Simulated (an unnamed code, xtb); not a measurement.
Ranking isomers of C2H10SSi3

3 gas-phase structures of C2H10SSi3, from a drawn sample of its isomers (lower ones may exist). Each was relaxed with GFN2-xTB; where two conformers were screened, the lower at r2SCAN-D4/def2-SVP is listed:

A. `C=C[SiH2]S[SiH2][SiH3]`, a singlet
B. `[SiH3]C1([SiH3])CS[SiH2]1`, a singlet
C. `[SiH3]S[SiH]1C[SiH2]C1`, a singlet

Problem. Make a reasoned guess at their ranking by r2SCAN-D4/def2-SVP single-point energy.

Solution. Calculated order at r2SCAN-D4/def2-SVP: C (0.0), A (24.5), B (33.1) kcal/mol.

Energies above the lowest of each column, in kcal/mol; the last columns are at B3LYP/def2-SVP geometries and were run for some of them only (a dash: not run or not comparable):

```
structure  GFN2-xTB  HF/STO-3G  r2SCAN-D4/def2-SVP  B3LYP/def2-SVP  CCSD(T)/def2-SVP + ΔMP2/def2-TZVPP
        C       0.0        0.0                 0.0             0.0                                 0.0
        A       9.6       37.9                24.5            20.2                                24.5
        B       9.7       30.3                33.1               –                                   –
```

Every level run on C puts it lowest or level with the lowest. Some further structures that were screened fall inside this span and aren't listed. Flexible structures stand in one conformer each, not always the lowest. Frequencies (GFN2-xTB) were run for A, C alone. The ΔMP2 step shifts differences by up to 4.8 kcal/mol, which makes them less sure. ΔMP2 is the change of the MP2 energy from the smaller to the larger basis.

Programs: unnamed code, xtb 6.7.1.

Wall times with 16 atoms in the input: unnamed code (12 runs), 0.22 to 75 s each. They ran on 4 threads of Arm Neoverse V1. Each time covers all that its run computed. The hosts were shared, so the times are rough. The unnamed code was a development build.
